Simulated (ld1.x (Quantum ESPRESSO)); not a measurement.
## neptunium TM semilocal: all-electron and pseudo phase curves

Np, norm-conserving Troullier–Martins (semilocal form), made with ld1.x (Quantum ESPRESSO) 7.5 (PBEsol, scalar-relativistic). Core [Xe] 4f14 5d10 6s2, reference 5f4 6p6 6d1 7s2 7p0. Waves: 7s (bound): rc 2.56 bohr; 6p (bound): rc 1.74 bohr; 5f (bound): rc 1.30 bohr; 6d (bound): rc 3.76 bohr. Local part: the d channel. Core correction: none.

The phase is arctan(r·u′/u) with u = r·R(r), unwrapped; energies in Ry, scanned from -4 to 5 Ry. A pole is an energy at which the radial function vanishes at the test radius. The pseudo phase is shifted by a multiple of π to meet the all-electron one at the reference energy, and phase errors are pseudo minus all-electron; the curves can meet again beyond the range given. Levels narrower than the energy grid can be missing from the lists of poles. Where the grid stepped over a known ghost or core level, its pole and its step of π were put in at the level’s energy.

Problem. For each channel, where are the poles, and over which energies does the pseudopotential scatter like the atom?

Solution.

```json
{"channel": "s", "radius (bohr)": "4.10", "reference energy (Ry)": "-0.32", "poles, all-electron": "-3.68, 0.39, 4.14", "poles, pseudo": "0.25, 0.93, 4.95", "unbroken range about the reference energy with phases within 0.05 rad": "-3.7 to 0.2", "phase error 1 Ry above the reference energy (rad)": "-2.915"}
{"channel": "p", "radius (bohr)": "4.10", "reference energy (Ry)": "-1.76", "poles, all-electron": "-1.75, 1.33", "poles, pseudo": "-1.75, 1.30", "unbroken range about the reference energy with phases within 0.05 rad": "below 2.6", "phase error 1 Ry above the reference energy (rad)": "-0.000"}
{"channel": "d", "radius (bohr)": "4.10", "reference energy (Ry)": "-0.17", "poles, all-electron": "0.10, 2.88", "poles, pseudo": "0.10, 2.77", "unbroken range about the reference energy with phases within 0.05 rad": "below 1.1", "phase error 1 Ry above the reference energy (rad)": "-0.007"}
{"channel": "f", "radius (bohr)": "4.10", "reference energy (Ry)": "-0.32", "poles, all-electron": "-0.30, 1.92", "poles, pseudo": "-0.30, 1.93", "unbroken range about the reference energy with phases within 0.05 rad": "the whole range", "phase error 1 Ry above the reference energy (rad)": "+0.001"}
```

Phases in the s channel:

| E (Ry) | all-electron | pseudo |
| --- | --- | --- |
| -4.00 | 4.580 | 1.440 |
| -3.52 | 1.432 | 1.429 |
| -3.04 | 1.417 | 1.416 |
| -2.56 | 1.399 | 1.398 |
| -2.08 | 1.373 | 1.371 |
| -1.60 | 1.329 | 1.327 |
| -1.12 | 1.238 | 1.234 |
| -0.64 | 0.861 | 0.852 |
| -0.16 | -1.179 | -1.184 |
| 0.32 | -1.547 | -1.623 |
| 0.80 | -1.670 | -4.660 |
| 1.28 | -1.797 | -4.793 |
| 1.76 | -2.152 | -4.893 |
| 2.24 | -3.980 | -5.099 |
| 2.72 | -4.492 | -6.346 |
| 3.20 | -4.614 | -7.521 |
| 3.68 | -4.673 | -7.709 |
| 4.16 | -4.714 | -7.785 |
| 4.64 | -4.749 | -7.830 |

The run behind this took 5.5 s of wall time on one thread (processor not recorded).
